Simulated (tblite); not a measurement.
Compound: C₆H₉BrO.
Atom-mapped SMILES: `[CH3:1][C:2]1([CH3:3])[CH2:4][C@@H:5]1[C:6](=[O:7])[Br:8]` (hydrogens: H9, H10, H11 on C1; H12, H13, H14 on C3; H15, H16 on C4; H17 on C5)

Computed with GFN2-xTB (tblite), gas phase: L-BFGS steps from a force-field or distance-geometry start until the largest atomic force falls under 0.01 eV/Å.

Step 21: E = -695.8644 eV
```
atom  x, y, z in Å  |  force x, y, z in eV/Å
C1     -1.2081    0.0531    1.1792    0.009  -0.003   0.017
C2     -0.3730   -0.0946   -0.0699   -0.035   0.012  -0.036
C3     -0.9329    0.6559   -1.2564   -0.010   0.025  -0.022
C4      0.4350   -1.3234   -0.3368   -0.113  -0.001   0.032
C5      1.1506   -0.0572    0.0604   -0.021   0.050  -0.044
C6      1.7355    0.0332    1.3871   -0.057  -0.036   0.067
O7      1.9388   -0.7930    2.2067   -0.008   0.070   0.042
Br8     2.1481    1.9408    1.8411    0.054  -0.097  -0.051
H9     -2.2200   -0.3128    1.0159    0.019  -0.019  -0.070
H10    -1.2688    1.1071    1.4473   -0.032   0.008   0.035
H11    -0.7842   -0.4881    2.0195    0.047  -0.067   0.009
H12    -1.9174    0.2716   -1.5214    0.031  -0.004   0.056
H13    -0.2837    0.5569   -2.1228   -0.016  -0.003  -0.008
H14    -1.0315    1.7137   -1.0182   -0.018  -0.003  -0.013
H15     0.5209   -1.6684   -1.3567    0.084   0.036   0.026
H16     0.4241   -2.1181    0.3927   -0.010  -0.014   0.044
H17     1.6597    0.5352   -0.6844    0.076   0.045  -0.086
```

Step 22: E = -695.8668 eV
```
atom  x, y, z in Å  |  force x, y, z in eV/Å
C1     -1.2057    0.0511    1.1800   -0.006  -0.011   0.034
C2     -0.3748   -0.0997   -0.0710    0.008   0.065   0.004
C3     -0.9327    0.6556   -1.2541   -0.014   0.021  -0.030
C4      0.4383   -1.3240   -0.3386   -0.146  -0.006   0.018
C5      1.1499   -0.0561    0.0592    0.002   0.001  -0.024
C6      1.7292    0.0333    1.3885   -0.061   0.042   0.041
O7      1.9165   -0.7841    2.2200   -0.012   0.018   0.021
Br8     2.1584    1.9396    1.8291    0.065  -0.066  -0.044
H9     -2.2183   -0.3130    1.0181    0.008  -0.030  -0.062
H10    -1.2669    1.1055    1.4489   -0.016  -0.013   0.022
H11    -0.7799   -0.4910    2.0192    0.031  -0.058   0.002
H12    -1.9171    0.2766   -1.5212   -0.016  -0.032   0.050
H13    -0.2846    0.5551   -2.1202    0.003   0.011  -0.033
H14    -1.0301    1.7124   -1.0133   -0.003   0.014  -0.011
H15     0.5243   -1.6621   -1.3603    0.087   0.010   0.015
H16     0.4288   -2.1219    0.3874   -0.006  -0.011   0.044
H17     1.6575    0.5347   -0.6885    0.074   0.044  -0.046
```

Step 23: E = -695.8690 eV
```
atom  x, y, z in Å  |  force x, y, z in eV/Å
C1     -1.2037    0.0489    1.1813   -0.016  -0.016   0.035
C2     -0.3764   -0.1030   -0.0720    0.043   0.100   0.037
C3     -0.9327    0.6557   -1.2527   -0.015   0.013  -0.029
C4      0.4388   -1.3247   -0.3397   -0.120   0.000   0.003
C5      1.1491   -0.0548    0.0576    0.019  -0.042   0.000
C6      1.7222    0.0351    1.3905   -0.049   0.087  -0.004
O7      1.8956   -0.7748    2.2322   -0.026  -0.025  -0.002
Br8     2.1697    1.9370    1.8181    0.074  -0.022  -0.038
H9     -2.2165   -0.3139    1.0191    0.003  -0.038  -0.047
H10    -1.2654    1.1038    1.4509   -0.004  -0.033   0.017
H11    -0.7756   -0.4950    2.0191    0.009  -0.042  -0.014
H12    -1.9172    0.2804   -1.5201   -0.055  -0.050   0.039
H13    -0.2854    0.5538   -2.1185    0.013   0.021  -0.048
H14    -1.0288    1.7114   -1.0091    0.007   0.030  -0.013
H15     0.5289   -1.6559   -1.3632    0.075  -0.014   0.014
H16     0.4329   -2.1258    0.3833   -0.010   0.006   0.035
H17     1.6574    0.5340   -0.6936    0.053   0.022   0.014
```

Step 24: E = -695.8712 eV
```
atom  x, y, z in Å  |  force x, y, z in eV/Å
C1     -1.2020    0.0465    1.1830   -0.017  -0.017   0.019
C2     -0.3772   -0.1040   -0.0724    0.055   0.101   0.046
C3     -0.9332    0.6561   -1.2519   -0.014   0.008  -0.020
C4      0.4370   -1.3253   -0.3404   -0.051   0.011  -0.007
C5      1.1489   -0.0541    0.0559    0.025  -0.059   0.020
C6      1.7148    0.0390    1.3928   -0.023   0.075  -0.037
O7      1.8748   -0.7652    2.2432   -0.046  -0.039  -0.034
Br8     2.1828    1.9335    1.8079    0.082   0.029  -0.031
H9     -2.2148   -0.3158    1.0188    0.004  -0.043  -0.030
H10    -1.2645    1.1013    1.4536    0.003  -0.045   0.021
H11    -0.7715   -0.5000    2.0187   -0.014  -0.026  -0.028
H12    -1.9183    0.2831   -1.5183   -0.068  -0.056   0.032
H13    -0.2862    0.5529   -2.1178    0.007   0.030  -0.049
H14    -1.0275    1.7111   -1.0054    0.010   0.040  -0.022
H15     0.5350   -1.6500   -1.3656    0.048  -0.033   0.024
H16     0.4364   -2.1295    0.3802   -0.024   0.031   0.019
H17     1.6586    0.5323   -0.6988    0.024  -0.008   0.078
```

Q: Estimate the geometry and energy of step 25. (The exact step hangs on the optimiser's Hessian estimate; all steps are aligned on step 24, rigid shifts and turns removed.)

A: E = -695.8733 eV, largest force 0.122 eV/Å
```
atom  x, y, z in Å  |  force x, y, z in eV/Å
C1     -1.2009    0.0441    1.1845   -0.010  -0.017  -0.007
C2     -0.3769   -0.1023   -0.0722    0.041   0.066   0.025
C3     -0.9342    0.6568   -1.2518   -0.011   0.007  -0.007
C4      0.4339   -1.3253   -0.3404    0.030   0.024  -0.011
C5      1.1493   -0.0542    0.0547    0.017  -0.043   0.030
C6      1.7085    0.0442    1.3948    0.007   0.029  -0.059
O7      1.8567   -0.7569    2.2510   -0.060  -0.043  -0.046
Br8     2.1963    1.9300    1.7996    0.089   0.076  -0.027
H9     -2.2131   -0.3186    1.0169    0.006  -0.045  -0.014
H10    -1.2645    1.0983    1.4571    0.002  -0.043   0.031
H11    -0.7680   -0.5055    2.0174   -0.033  -0.014  -0.033
H12    -1.9206    0.2843   -1.5159   -0.049  -0.049   0.030
H13    -0.2873    0.5526   -2.1183   -0.011   0.036  -0.035
H14    -1.0269    1.7116   -1.0033    0.007   0.041  -0.037
H15     0.5417   -1.6450   -1.3665    0.014  -0.047   0.036
H16     0.4381   -2.1316    0.3788   -0.042   0.051   0.005
H17     1.6609    0.5293   -0.7029    0.005  -0.027   0.119
```

The energy changes by -0.0021 eV. The first-order estimate −F·Δx gives -0.0028 eV and the mean of the old and new forces, exact on a quadratic surface, -0.0021 eV. The step makes an angle of 72° with the force vector and moves no atom by more than 0.021 Å.
